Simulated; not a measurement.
Dispersion coefficients C6 (hartree bohr^6) between ground-configuration atoms and ions, from the Casimir-Polder integral (3/pi) of alpha_A(iw) alpha_B(iw). Calculated with a radial shooting solver on a logarithmic mesh with Libxc functionals: scalar-relativistic Kohn-Sham, LDA (Slater exchange, Perdew-Wang correlation), spin-polarised, spherical densities, finite nucleus; open shells are filled with parallel spins first (spin-orbit coupling, left out, can overturn this in heavy ions); Fermi nuclear charge, rms radius of each element as measured or else 0.836 A^(1/3) + 0.57 fm. Response by self-consistent Sternheimer equations with the Hartree and adiabatic LDA kernel, the relativistic mass of each level held fixed and spin-orbit coupling left out. For heavy and open-shell atoms this level of theory can miss by tens of per cent.

\begin{tabular}{lrrrrr}
C6 & Lr & Fe+ & Pt & W3+ & Cm \\ \hline
Lr & 2520 &  &  &  &  \\
Fe+ & 509.6 & 115.8 &  &  &  \\
Pt & 872.8 & 204.2 & 363.8 &  &  \\
W3+ & 230.6 & 60.34 & 111.5 & 39.86 &  \\
Cm & 2177 & 458.4 & 792.1 & 216.4 & 1908 \\
\end{tabular}

Static polarisabilities (bohr^3): Lr ([Rn] 5f14 7s2 7p1) 169.4, Fe+ ([Ar] 3d6 4s1) 23.45, Pt ([Xe] 4f14 5d9 6s1) 37.72, W3+ ([Xe] 4f14 5d3) 7.625, Cm ([Rn] 5f7 6d1 7s2) 127.2. The combination rule 2 Ca Cb / ((alpha_b/alpha_a) Ca + (alpha_a/alpha_b) Cb) gives 492.5 for Lr-Fe+, against 509.6 from the integral.

Cost: 5 timed runs behind this took 1.4 to 5 s of wall time each (median 3.7 s), on one thread (processor not recorded).
